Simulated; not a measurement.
Ionisation ladder of thallium, from Tl XXIII to Tl XLIV. Each ion is in the ground configuration listed by NIST, and IE = E(next ion) - E(this ion). Calculated with a radial shooting solver on a logarithmic mesh with Libxc functionals: non-relativistic Kohn-Sham, LDA (Slater exchange, Perdew-Wang correlation), spin-unpolarised, spherical densities, point nucleus; relativity is left out, which matters for an element this heavy.

Tl XXIII: configuration [Kr] 4d10 4f13; IE, Delta-SCF (eV) 682.62; -e(HOMO) (eV) 658.47; HOMO 4f; IE, NIST (eV) 640; kind theory; error (eV) +42.6
Tl XXIV: configuration [Kr] 4d10 4f12; IE, Delta-SCF (eV) 731.73; -e(HOMO) (eV) 706.98; HOMO 4f; IE, NIST (eV) 700; kind theory; error (eV) +31.7
Tl XXV: configuration [Kr] 4d10 4f11; IE, Delta-SCF (eV) 782.03; -e(HOMO) (eV) 756.69; HOMO 4f; IE, NIST (eV) 760; kind theory; error (eV) +22.0
Tl XXVI: configuration [Kr] 4d10 4f10; IE, Delta-SCF (eV) 833.50; -e(HOMO) (eV) 807.57; HOMO 4f; IE, NIST (eV) 820; kind theory; error (eV) +13.5
Tl XXVII: configuration [Kr] 4d10 4f9; IE, Delta-SCF (eV) 886.12; -e(HOMO) (eV) 859.62; HOMO 4f; IE, NIST (eV) 880; kind theory; error (eV) +6.1
Tl XXVIII: configuration [Kr] 4d10 4f8; IE, Delta-SCF (eV) 939.86; -e(HOMO) (eV) 912.80; HOMO 4f; IE, NIST (eV) 930; kind theory; error (eV) +9.9
Tl XXIX: configuration [Kr] 4d10 4f7; IE, Delta-SCF (eV) 994.72; -e(HOMO) (eV) 967.10; HOMO 4f; IE, NIST (eV) 990; kind theory; error (eV) +4.7
Tl XXX: configuration [Kr] 4d10 4f6; IE, Delta-SCF (eV) 1050.7; -e(HOMO) (eV) 1022.5; HOMO 4f; IE, NIST (eV) 1060; kind theory; error (eV) -9.3
Tl XXXI: configuration [Kr] 4d10 4f5; IE, Delta-SCF (eV) 1107.7; -e(HOMO) (eV) 1079.0; HOMO 4f; IE, NIST (eV) 1110; kind theory; error (eV) -2.3
Tl XXXII: configuration [Kr] 4d10 4f4; IE, Delta-SCF (eV) 1165.8; -e(HOMO) (eV) 1136.6; HOMO 4f; IE, NIST (eV) 1170; kind theory; error (eV) -4.2
Tl XXXIII: configuration [Kr] 4d10 4f3; IE, Delta-SCF (eV) 1225.0; -e(HOMO) (eV) 1195.2; HOMO 4f; IE, NIST (eV) 1230; kind theory; error (eV) -5.0
Tl XXXIV: configuration [Kr] 4d10 4f2; IE, Delta-SCF (eV) 1285.2; -e(HOMO) (eV) 1254.9; HOMO 4f; IE, NIST (eV) 1290; kind theory; error (eV) -4.8
Tl XXXV: configuration [Kr] 4d10 4f1; IE, Delta-SCF (eV) 1346.4; -e(HOMO) (eV) 1315.6; HOMO 4f; IE, NIST (eV) 1350; kind theory; error (eV) -3.6
Tl XXXVI: configuration [Kr] 4d10; IE, Delta-SCF (eV) 1636.7; -e(HOMO) (eV) 1607.8; HOMO 4d; IE, NIST (eV) 1625; kind theory; error (eV) +11.7
Tl XXXVII: configuration [Kr] 4d9; IE, Delta-SCF (eV) 1695.0; -e(HOMO) (eV) 1665.8; HOMO 4d; IE, NIST (eV) 1681; kind theory; error (eV) +14.0
Tl XXXVIII: configuration [Kr] 4d8; IE, Delta-SCF (eV) 1753.9; -e(HOMO) (eV) 1724.3; HOMO 4d; IE, NIST (eV) 1740; kind theory; error (eV) +13.9
Tl XXXIX: configuration [Kr] 4d7; IE, Delta-SCF (eV) 1813.3; -e(HOMO) (eV) 1783.5; HOMO 4d; IE, NIST (eV) 1802; kind theory; error (eV) +11.3
Tl XL: configuration [Kr] 4d6; IE, Delta-SCF (eV) 1873.4; -e(HOMO) (eV) 1843.2; HOMO 4d; IE, NIST (eV) 1862; kind theory; error (eV) +11.4
Tl XLI: configuration [Kr] 4d5; IE, Delta-SCF (eV) 1933.9; -e(HOMO) (eV) 1903.6; HOMO 4d; IE, NIST (eV) 1920; kind theory; error (eV) +13.9
Tl XLII: configuration [Kr] 4d4; IE, Delta-SCF (eV) 1995.1; -e(HOMO) (eV) 1964.4; HOMO 4d; IE, NIST (eV) 2014; kind theory; error (eV) -18.9
Tl XLIII: configuration [Kr] 4d3; IE, Delta-SCF (eV) 2056.8; -e(HOMO) (eV) 2025.8; HOMO 4d; IE, NIST (eV) 2075; kind theory; error (eV) -18.2
Tl XLIV: configuration [Kr] 4d2; IE, Delta-SCF (eV) 2119.0; -e(HOMO) (eV) 2087.8; HOMO 4d; IE, NIST (eV) 2140; kind theory; error (eV) -21.0

Reference values: NIST Atomic Spectra Database (exp. = measured, semi-emp. = semi-empirical, theory = theoretical value adopted there). The ionisation energy per charge of the ion left behind rises most, in proportion, at Tl XXXVI ([Kr] 4d10), from 38.469 to 45.464 eV. Relativity is left out here, which matters for elements this heavy. Spin polarisation and multiplet splitting are left out, so open shells lie too high by an amount that depends on their filling.

Beside tabulated values, note that spin-unpolarised runs miss the spin-polarisation part of the exchange energy of open shells.

Timing: 23 timed runs behind this took 0.07 to 0.09 s of wall time each (median 0.08 s), on one thread (processor not recorded).
